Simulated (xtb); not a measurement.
F₄MoO, singlet, geometry from GFN2-xTB (such geometries of metal compounds can be far from the true shape). Base run: xtb with GFN2-xTB.

xtb was given this input:
```
$ xtb mol.xyz --gfn 2 --chrg 0 --uhf 0 --json

# file mol.xyz
6

Mo     0.06147091    -0.03387881     0.05793728
O      1.14984763    -0.63372208     1.08374922
F     -1.12609422     0.62063073    -1.06136126
F      0.00314904     1.59071839     0.78506936
F      1.03705102    -0.28749738    -1.41017703
F     -1.22305687    -1.20244210     0.45276230
```

Each row names what was changed in the base input (with any setting that the change needs).

```
change                         ΔE vs base (eV)  SCF cycles  dipole (D)
-----------------------------  ---------------  ----------  ----------
base                                      0.00          12        1.43
charge = 1; multiplicity = 4             23.76          26           -
charge = -1; multiplicity = 2            -6.04          13           -
charge = 2; multiplicity = 1             43.50          31           -
charge = 0; multiplicity = 3              5.13          26        0.64
charge = 0; multiplicity = 5             11.52          38        1.18
charge = 1; multiplicity = 2             18.03          36           -
```

All states are at the same geometry, so the differences are vertical. In GFN-xTB differences between charges lack an empirical shift and aren't ionisation energies, and spin states lack spin polarisation.
